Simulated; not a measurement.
Reactions of `[NH2][GeH2][CH]=O`.

Calculated with an electronic-structure code (gas phase, PBE0-D4/def2-TZVP geometries, no zero-point term in ΔE). CCSD(T)/CBS adds triple-zeta CCSD(T) − MP2 to the extrapolated MP2 energy (def2 sets, frozen cores). This one scheme is used for every species. Functionals use def2-TZVPP. B3LYP here is the variant with VWN-RPA as its local correlation; programs differ in this. For Ge, Se outer-core shells are correlated without core-valence functions, which leaves a few kJ/mol of doubt a bond. Scalar relativity is left out up to krypton. One conformer a species, not always the lowest.

```json
{"reaction": "`[NH2][GeH2][CH]=O` + CH₄ → `[CH3][GeH2][CH]=O` + NH₃", "B3LYP-D4 (kJ/mol)": "17", "CCSD/CBS(def2) (kJ/mol)": "13", "PBE0-D4 (kJ/mol)": "12", "HF/CBS(def2) (kJ/mol)": "24", "CCSD(T)/CBS(def2) (kJ/mol)": "13"}
{"reaction": "`[NH2][GeH2][CH]=O` + `[AlH3]` → `O=[CH][GeH2][AlH2]` + NH₃", "B3LYP-D4 (kJ/mol)": "-38", "CCSD/CBS(def2) (kJ/mol)": "-35", "PBE0-D4 (kJ/mol)": "-46", "HF/CBS(def2) (kJ/mol)": "-16", "CCSD(T)/CBS(def2) (kJ/mol)": "-37"}
{"reaction": "`[NH2][GeH2][CH]=O` + `[SiH3][SeH]` → `O=[CH][GeH2][SeH]` + `N[SiH3]`", "B3LYP-D4 (kJ/mol)": "-49", "CCSD/CBS(def2) (kJ/mol)": "-43", "PBE0-D4 (kJ/mol)": "-45", "HF/CBS(def2) (kJ/mol)": "-47", "CCSD(T)/CBS(def2) (kJ/mol)": "-43"}
{"reaction": "`[NH2][GeH2][CH]=O` + `C=N` → `C=[N][GeH2][NH2]` + `C=O`", "B3LYP-D4 (kJ/mol)": "-29", "CCSD/CBS(def2) (kJ/mol)": "-32", "PBE0-D4 (kJ/mol)": "-27", "HF/CBS(def2) (kJ/mol)": "-39", "CCSD(T)/CBS(def2) (kJ/mol)": "-32"}
{"reaction": "`[NH2][GeH2][CH]=O` + `CC(C)N` → `O=[CH][GeH3]` + `CC(N)CN`", "B3LYP-D4 (kJ/mol)": "71", "CCSD/CBS(def2) (kJ/mol)": "76", "PBE0-D4 (kJ/mol)": "68", "HF/CBS(def2) (kJ/mol)": "80", "CCSD(T)/CBS(def2) (kJ/mol)": "75"}
{"reaction": "`[NH2][GeH2][CH]=O` → `N=[C](O)[GeH3]`", "B3LYP-D4 (kJ/mol)": "-1", "CCSD/CBS(def2) (kJ/mol)": "3", "PBE0-D4 (kJ/mol)": "-8", "HF/CBS(def2) (kJ/mol)": "10", "CCSD(T)/CBS(def2) (kJ/mol)": "1"}
{"reaction": "`[NH2][GeH2][CH]=O` + `N[SiH](N)F` → `[NH2][GeH2][NH][SiH](N)F` + `C=O`", "B3LYP-D4 (kJ/mol)": "-49", "CCSD/CBS(def2) (kJ/mol)": "-53", "PBE0-D4 (kJ/mol)": "-47", "HF/CBS(def2) (kJ/mol)": "-52", "CCSD(T)/CBS(def2) (kJ/mol)": "-54"}
```

Largest T1 diagnostic: 0.015, for `C=O`.

Wall-clock times of runs on species here (4 to 15 atoms): PBE0-D4/def2-TZVPP single point (18 runs), 0.25 to 3.2 s each on 2 to 4 threads, plus one NVIDIA H100 GPU for one of the runs; B3LYP-D4/def2-TZVPP single point (18 runs), 0.4 to 4.8 s each on 2 to 4 threads, plus one NVIDIA H100 GPU for one of the runs; PBE0-D4/def2-TZVP vibrational analysis (12 runs), 1.7 s to 2 min each on 2 to 4 threads; CCSD(T)/def2-TZVPP single point (18 runs), 0.55 s to 2.8 min each on 2 to 4 threads, plus one NVIDIA H100 GPU for one of the runs. They ran on various AMD EPYC, Arm Neoverse and Intel Xeon processors (where recorded). Some hosts and some GPUs were shared, and the program was a development build.
